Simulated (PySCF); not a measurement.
## Finite-field polarisability of Ne²⁺ (neon, charge +2)

[He] 2s2 2p4, high-spin 3P determinant. Calculation: PySCF 2.14, in aug-cc-pCVTZ-DK (7s6p4d2f, 59 functions); scalar relativity by spin-free X2C-1e. Frozen: 1s2. Energy changes in a uniform field (μhartree):

```csv
axis,F (au),HF,MP2,CCSD,CCSD(T)
x,0.015,-101.682,-102.055,-101.929,-102.027
x,0.03,-406.738,-408.237,-407.729,-408.123
y,0.017,-99.267,-101.939,-102.316,-102.517
y,0.034,-397.131,-407.830,-409.334,-410.141
```

By symmetry the remaining axis equals x.

Task: Derive α along x at CCSD(T) from the two fields.

Result: With ΔE = −αF²/2 − γF⁴/24, α = −(16 ΔE(F) − ΔE(2F))/(6F²) = 0.9069 bohr³.

Task: And the mean polarisability at each level?

Result: The components xx, yy, zz at CCSD(T) are 0.9069, 0.7094, 0.9069, the third axis being equal by symmetry to one of the two computed. Means: HF 0.8315, MP2 0.8399, CCSD 0.8400, CCSD(T) 0.8411 bohr³.
